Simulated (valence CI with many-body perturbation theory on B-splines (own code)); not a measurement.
The numbers below are computed, except where a source is named.
**From CI to CI+MBPT in Fr LXIV**

Method: configuration interaction combined with many-body perturbation theory (CI+MBPT): six valence electrons over a frozen Dirac-Fock core [Ar], a basis of 7 s, 7 p, 8 d, 6 f, 4 g, 1 h functions for each j, with the one-electron correlation potential Σ1 (screened to all orders), the two-electron term Σ2, the three-electron term Σ3, Breit, model QED; selected single and double excitations, second order for the rest, scaled by the run's own slope (own B-spline code, finite nucleus).

The last digits are not significant, and no measured levels were compared; by estimate large intervals hold to a few tenths of a per cent, small ones and those within an open d or f shell to about a per cent. Core correlation moves these levels by up to 20000 cm⁻¹, and in measured spectra 5 to 20 % of such shifts remained as error; rates that hang on mixing are uncertain with them. Among the levels kept, up to 910 cm⁻¹ of a level comes from second order outside the variational space, and about a tenth of that is noise between levels of different J, which matters for small intervals. The list stops below the first excitations out of the core. Only levels of the ground parity were solved; by the run's estimate the other parity begins above the list, which can be wrong where configurations are misplaced.

Each rung adds one term. CI alone is the Dirac-Coulomb CI over the frozen core; QED comes last and gives the full result, which names the levels. Energies are above (3d3/2^4 3d5/2^2) J=4 on the same rung, in cm⁻¹.

Levels are named by their leading jj configuration (3d3/2^4 stands for four electrons in 3d with j = 3/2), which in mixed levels can hold well under half, so a name can repeat and another be missing. Letters in brackets count levels of one name in rising energy.

| Level | CI alone | Σ1 | Σ2 | Σ3 | Breit | QED | Full |
| --- | --- | --- | --- | --- | --- | --- | --- |
| (3d3/2^4 3d5/2^2) J=2 | 77679 | +34 | -4177 | -797 | +10369 | +6 | 83115 |
| (3d3/2^4 3d5/2^2) J=0 | 267704 | +148 | -7499 | -570 | +22204 | +53 | 282039 |
| (3d3/2^3 3d5/2^3) J=3 [a] | 1159430 | +3259 | +6083 | +1270 | -16880 | +3127 | 1156290 |
| (3d3/2^3 3d5/2^3) J=4 [a] | 1168060 | +3237 | +7379 | +1091 | -23840 | +3099 | 1159030 |
| (3d3/2^3 3d5/2^3) J=1 [a] | 1205470 | +3277 | +3942 | +858 | -8628 | +3121 | 1208040 |
| (3d3/2^3 3d5/2^3) J=6 | 1264850 | +3272 | +9416 | -1224 | -50483 | +3107 | 1228940 |
| (3d3/2^3 3d5/2^3) J=5 | 1258060 | +3267 | +7145 | +141 | -38623 | +3103 | 1233090 |
| (3d3/2^3 3d5/2^3) J=2 [a] | 1322480 | +3295 | +1320 | -729 | -18710 | +3104 | 1310760 |
| (3d3/2^3 3d5/2^3) J=3 [b] | 1340820 | +3308 | +1938 | +851 | -25042 | +3114 | 1324990 |
| (3d3/2^3 3d5/2^3) J=0 | 1422230 | +3306 | -2911 | +2708 | -18632 | +3076 | 1409770 |
| (3d3/2^3 3d5/2^3) J=4 [b] | 1485640 | +3372 | +984 | -411 | -26525 | +3130 | 1466190 |
| (3d3/2^3 3d5/2^3) J=1 [b] | 1480460 | +3365 | -2556 | +1547 | -5291 | +3121 | 1480640 |
| (3d3/2^3 3d5/2^3) J=2 [b] | 1494660 | +3399 | -1970 | +1255 | -15372 | +3155 | 1485120 |
| (3d3/2^3 3d5/2^3) J=3 [c] | 1498680 | +3350 | -1448 | +454 | -17104 | +3102 | 1487040 |
| (3d3/2^2 3d5/2^4) J=2 [a] | 2370890 | +6512 | +11347 | +735 | -34212 | +6233 | 2361510 |
| (3d3/2^2 3d5/2^4) J=0 | 2391550 | +6503 | +10370 | +2275 | -28425 | +6203 | 2388480 |
| (3d3/2^2 3d5/2^4) J=4 [a] | 2436190 | +6517 | +12593 | -21 | -50163 | +6217 | 2411340 |
| (3d3/2^2 3d5/2^4) J=3 [a] | 2460840 | +6511 | +9882 | +1593 | -41703 | +6202 | 2443330 |
| (3d3/2^2 3d5/2^4) J=5 | 2487660 | +6543 | +13173 | -138 | -62412 | +6228 | 2451050 |
| (3d3/2^2 3d5/2^4) J=6 | 2527630 | +6553 | +14753 | -1243 | -76865 | +6225 | 2477050 |
| (3d3/2^2 3d5/2^4) J=3 [b] | 2552120 | +6575 | +8377 | +926 | -47512 | +6235 | 2526720 |
| (3d3/2^2 3d5/2^4) J=1 | 2559550 | +6536 | +5588 | +1546 | -36738 | +6191 | 2542670 |
| (3d3/2^2 3d5/2^4) J=4 [b] | 2593330 | +6557 | +8386 | +921 | -58623 | +6206 | 2556780 |
| (3d3/2^2 3d5/2^4) J=2 [b] | 2605280 | +6565 | +5267 | -44 | -46348 | +6209 | 2576930 |

The middle columns are the shifts that each term adds.

(1) How does the ionisation energy move along the ladder, and which term matters most?

Results:

(1) CI alone 7000.8, + Σ1 7003.0, + Σ2 7016.5, + Σ3 7016.8, + Breit 7013.0, + QED 7013.0 eV. The largest step is Σ2, 13.5 eV. NIST lists 7013 ± 19 eV (theoretical).

Cost: the calculation behind this took 3.6 min of wall time on one thread of Intel Xeon at 2.3 GHz. The host was shared with other jobs.
